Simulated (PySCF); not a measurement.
The vertical singlet excitations below were computed for one of the candidates. Computed with TDDFT CAM-B3LYP/def2-SVPD, vertical, gas phase, core orbitals frozen in the response (PySCF). Geometries: GFN2-xTB, one conformer each.

| state | ν̃ (cm⁻¹) | f | main configurations (H = HOMO, L = LUMO) |
| --- | --- | --- | --- |
| S1 | 50680 | 0.014 | H→L (48%), H→L+1 (30%), H→L+2 (11%) |
| S2 | 53860 | 0.048 | H→L+1 (45%), H→L (18%), H→L+2 (18%) |
| S3 | 54970 | 0.032 | H→L+2 (48%), H→L (19%), H→L+4 (10%) |
| S4 | 56600 | 0.014 | H→L+4 (36%), H→L+2 (14%), H→L+3 (12%) |
| S5 | 59560 | 0.0018 | H-1→L+1 (39%), H-1→L (34%) |
| S6 | 59860 | 0.0088 | H→L+3 (48%), H→L+7 (13%), H→L+5 (10%) |
| S7 | 61040 | 0.0087 | H-3→L (27%), H-1→L+1 (20%), H-2→L (20%) |
| S8 | 61990 | 0.0013 | H-3→L (36%), H-4→L (22%), H-2→L+1 (12%) |

Triplets computed (Tamm–Dancoff): 6.05, 6.34, 6.43 eV.

**Question.** Which structure fits? All have the formula C2H10O2SSi2.
A. `CCO[SiH2]S[SiH2]O`
B. `CS[SiH2]C[SiH](O)O`
C. `C(O[SiH3])O[SiH2]SC`

**Answer.** A. Its S1, at 6.28 eV, is the highest among the candidates; the nearest of the others has S1 at 5.56 eV. S1 is HOMO→LUMO (48%), HOMO→LUMO+1 (30%), HOMO→LUMO+2 (11%). Löwdin shares by element: HOMO sulfur 70%, silicon 17%, hydrogen 4% or more; LUMO silicon 26% or more, oxygen 19% or more, sulfur 18%, hydrogen 11% or more (atoms not listed hold the other 25%). At the same level the other candidates give, for their lowest levels:
- `CS[SiH2]OCO[SiH3]`: 5.35 eV (f 0.003); 6.43 eV (f 0.025); 6.78 eV (f 0.007); 6.99 eV (f 0.003); 7.06 eV (f 0.006); T1 5.06 eV; HOMO -8.25, LUMO 0.53 eV
- `CS[SiH2]C[SiH](O)O`: 5.56 eV (f 0.002); 6.20 eV (f 0.029); 6.79 eV (f 0.002); 7.05 eV (f 0.002); 7.27 eV (f 0.017); T1 5.19 eV; HOMO -8.23, LUMO 0.79 eV

Run times: 3 timed runs behind this (TDDFT CAM-B3LYP/def2-SVPD; inputs of 17 atoms) took 2.4 to 2.8 min of wall time each, on one thread of Intel Xeon at 2.5 GHz. The hosts were shared with other jobs.
